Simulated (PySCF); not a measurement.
Worked example: oscillator strength and radiative lifetime

In(H)(F)2(HOMe) (CH5F2InO), SMILES OC.[F][InH][F] (of its parts, which are bonded in the computed structure), neutral, multiplicity 1.

The structure is a stationary point at r2SCAN-D4/def2-SVP. The structure was generated by enumeration; whether it is a known compound was not checked. The def2 effective core potentials stand for the cores of In; spin–orbit coupling is left out.

TDDFT-PBE/def2-SVPD (PySCF) puts the first singlet state with f over 0.02 at 6.13 eV (vertical), with the transition dipole (0.352, -0.150, -0.321) in atomic units.

Q: Find the oscillator strength, the wavelength and the radiative lifetime that this transition would have in vacuum if emission retraced absorption.

A: 
|μ|² = 0.2494 au, so |μ| = 1.27 D. ΔE = 6.13/27.211 = 0.2253 hartree. f = (2/3) ΔE |μ|² = 0.037 (the program prints 0.037).
λ = 1239.84/6.13 = 202 nm; ν = 49442 cm⁻¹.
Einstein's coefficient A = 0.6670 ν² f s⁻¹ (ν in cm⁻¹) = 6.1e7 s⁻¹, so τ = 1/A = 16 ns. This state is S2; the lower singlet has f = 0.008. The figure is the radiative limit of this one transition; relaxation, internal conversion, crossing to triplets and a medium change what is measured.
